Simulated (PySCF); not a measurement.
HClSi, charge -1, doublet, at a GFN2-xTB geometry (a state made from the parent by changing its charge; the spin is typed, not shown lowest); MP2/6-31G run with PySCF.

This input is right and runs as meant.

Here is a job for PySCF.
```python
from pyscf import gto, scf, mp

mol = gto.Mole()
mol.atom = '''
    Si    1.011049   -0.273430    0.886474
    H     1.945898   -0.440226   -0.296060
    Cl   -0.947094    0.251073   -0.712622
'''
mol.basis = '6-31g'
mol.charge = -1
mol.spin = 1
mol.verbose = 5
mol.build()

mf = scf.UHF(mol)
mf.kernel()

pt = mp.MP2(mf)
pt.kernel()
print('E(MP2) = %.10f' % pt.e_tot)
```

It converges to -749.05083 Eh.

Edit:
```diff
 mol.spin = 1
+mol.max_memory = 4
 mol.build()
```

Q: What happens when this is run?

A: max_memory was typed in GB, but PySCF reads MB. The program accepts it and gives the same energy as the correct input, -749.05083 Eh, so here the slip does no harm.

Edit:
```diff
 mol.atom = '''
-    Si    1.011049   -0.273430    0.886474
-    H     1.945898   -0.440226   -0.296060
-    Cl   -0.947094    0.251073   -0.712622
+Si    1.01104949   -0.27343022
+H     1.94589771   -0.44022613   -0.29605972
+Cl   -0.94709357    0.25107349   -0.71262201
 '''
```

Q: What happens when this is run?

A: The z coordinate of atom 1 was lost. The program stops before any SCF cycle: `ValueError: Zmatrix format error at L1 H     1.94589771   -0.44022613   -0.29605972`.

Edit:
```diff
 mol.atom = '''
-    Si    1.011049   -0.273430    0.886474
-    H     1.945898   -0.440226   -0.296060
-    Cl   -0.947094    0.251073   -0.712622
+Si    1.01104949   -0.27343022    0.88647386
+Si    1.01104949   -0.27343022    0.88647386
+H     1.94589771   -0.44022613   -0.29605972
+Cl   -0.94709357    0.25107349   -0.71262201
 '''
```

Q: Predict the outcome of the edited job.

A: The line of atom 1 was pasted twice. The program stops before any SCF cycle: `RuntimeError: Ill geometry`.

Edit:
```diff
 mol.charge = -1
-mol.spin = 1
 mol.build()
```

Q: Predict the outcome of the edited job.

A: spin was left out for an open shell. The program stops before any SCF cycle: `RuntimeError: Electron number 33 and spin 0 are not consistent`.
